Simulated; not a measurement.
The numbers below are computed, except where a source is named.
Md76+, configuration [Ar] 3d7 (the NIST ground configuration). Code: a radial shooting solver on a logarithmic mesh with Libxc functionals. Model: Dirac Kohn-Sham, PBE, spin-unpolarised, spherical densities, finite nucleus; open shells fill j = l - 1/2 first; Fermi nuclear charge, rms radius 5.89 fm (estimated from 0.836 A^(1/3) + 0.57 fm).

Normalised radial functions P(r) = r R(r) (large component), r in bohr:

| r | 2p1/2 | 3p3/2 | 3d3/2 |
|---|---|---|---|
| 0.0007654 | 0.2626 | 0.0106 | 0.0003 |
| 0.001054 | 0.3431 | 0.0190 | 0.0006 |
| 0.001463 | 0.4541 | 0.0342 | 0.0012 |
| 0.002015 | 0.6018 | 0.0602 | 0.0023 |
| 0.002775 | 0.8048 | 0.1050 | 0.0046 |
| 0.003852 | 1.0929 | 0.1826 | 0.0097 |
| 0.005305 | 1.4784 | 0.3068 | 0.0200 |
| 0.007364 | 2.0060 | 0.5065 | 0.0425 |
| 0.01014 | 2.6569 | 0.7918 | 0.0885 |
| 0.01397 | 3.4024 | 1.1653 | 0.1816 |
| 0.01939 | 4.1317 | 1.5789 | 0.3685 |
| 0.0267 | 4.5671 | 1.8439 | 0.6997 |
| 0.03677 | 4.4355 | 1.6784 | 1.2349 |
| 0.05104 | 3.5552 | 0.7461 | 1.9826 |
| 0.07029 | 2.2074 | -0.8791 | 2.7137 |
| 0.09758 | 0.9354 | -2.5223 | 3.0397 |
| 0.1344 | 0.2462 | -2.9793 | 2.5722 |
| 0.1851 | 0.0330 | -2.0284 | 1.4958 |
| 0.2569 | 0.0016 | -0.7278 | 0.5024 |
| 0.3538 | 0.0000 | -0.1217 | 0.0840 |

2p1/2: eigenvalue -33213 eV, 0 radial nodes, <r> = 0.0386 bohr, 90 % of the charge inside 0.0662 bohr. 3p3/2: eigenvalue -10751.3 eV, 1 radial node at r = 0.0598 bohr, <r> = 0.133 bohr, 90 % of the charge inside 0.199 bohr. 3d3/2: eigenvalue -10235.4 eV, 0 radial nodes, <r> = 0.114 bohr, 90 % of the charge inside 0.175 bohr.

Time and hardware: the calculation behind this needed 0.06 s of wall time on one thread (processor not recorded).
